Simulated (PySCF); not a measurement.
HTe (SMILES [TeH]), doublet, geometry from GFN2-xTB (core potentials on Te); PBE0/def2-TZVP, IEF-PCM(water) run with PySCF.

This input is right and runs as meant.

Here is a job for PySCF.
```python
from pyscf import gto, scf, dft, solvent

mol = gto.M(
    atom='''
Te   -0.000000   -0.000000   -0.031107
H     0.000000    0.000000    1.617561
''',
    basis='def2-tzvp',
    ecp={'Te': 'def2-tzvp'},
    charge=0,
    spin=1,
    verbose=4,
)

mf = dft.UKS(mol)
mf.xc = 'pbe0'
mf = mf.PCM()
mf.with_solvent.method = 'IEF-PCM'
mf.with_solvent.eps = 78.3553
mf.kernel()
```

It converges to -268.60500 Eh.

Edit:
```diff
 mf = mf.PCM()
-mf.with_solvent.method = 'IEF-PCM'
+mf.with_solvent.method = 'IEFPCM-SMD'
 mf.with_solvent.eps = 78.3553
```

What happens when this is run?

The model's name is misspelt. The program stops before any SCF cycle: `RuntimeError: Unknown implicit solvent model: IEFPCM-SMD`.

Edit:
```diff
 mf.with_solvent.method = 'IEF-PCM'
-mf.with_solvent.eps = 78.3553
+mf.with_solvent.eps = 'water'
 mf.kernel()
```

What does the program do after this edit?

Eps was given the solvent's name. The program stops before any SCF cycle: `TypeError: unsupported operand type(s) for -: 'str' and 'float'`.
